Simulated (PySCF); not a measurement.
# How methods differ on the ionisation energy of Pu⁸⁵⁺

Pu⁸⁵⁺ [He] 2s2 2p5 [2p1/2^2 2p3/2^3, M_J = 3/2] → Pu⁸⁶⁺ [He] 2s2 2p4 [2p1/2^2 2p3/2^2, M_J = 2], as a difference of total energies. All numbers are calculated (PySCF 2.14, the two-component X2C-1e Hamiltonian, in an uncontracted even-tempered set (16 s from 84 bohr⁻², ratio 2.4; 14 p from 110 bohr⁻², ratio 2.4; 5 d from 370 bohr⁻², ratio 2.6; 4 f from 550 bohr⁻², ratio 2.6)). Correlated levels: nothing frozen; the 26 highest virtual spinors dropped. "Screened" scales the spin-orbit matrix elements by Boettger's factors to mimic the two-electron term; Breit and QED terms are absent.

```json
{"method": "GHF (spin-free)", "ionisation energy (eV)": "28088.1"}
{"method": "GMP2 (spin-free)", "ionisation energy (eV)": "28090.0"}
{"method": "GHF (screened spin-orbit)", "ionisation energy (eV)": "26954.6"}
{"method": "GMP2 (screened spin-orbit)", "ionisation energy (eV)": "26956.4"}
```

For this ion Breit and QED terms and the two-electron picture change, all absent here, outweigh the correlation shift from GHF to GMP2.

The spin-free rows relax to the high-spin LS determinant and lack the spin-orbit shift.

The labels give the starting determinants; with spin-orbit coupling the two ends relaxed to ⟨J²⟩ = 3.75, ⟨L²⟩ = 2.08, ⟨S²⟩ = 0.83 and ⟨J²⟩ = 6.00, ⟨L²⟩ = 3.36, ⟨S²⟩ = 1.40.

For comparison: 26920 ± 220 eV (theoretical estimate listed by NIST; NIST Atomic Spectra Database, ionization energies).
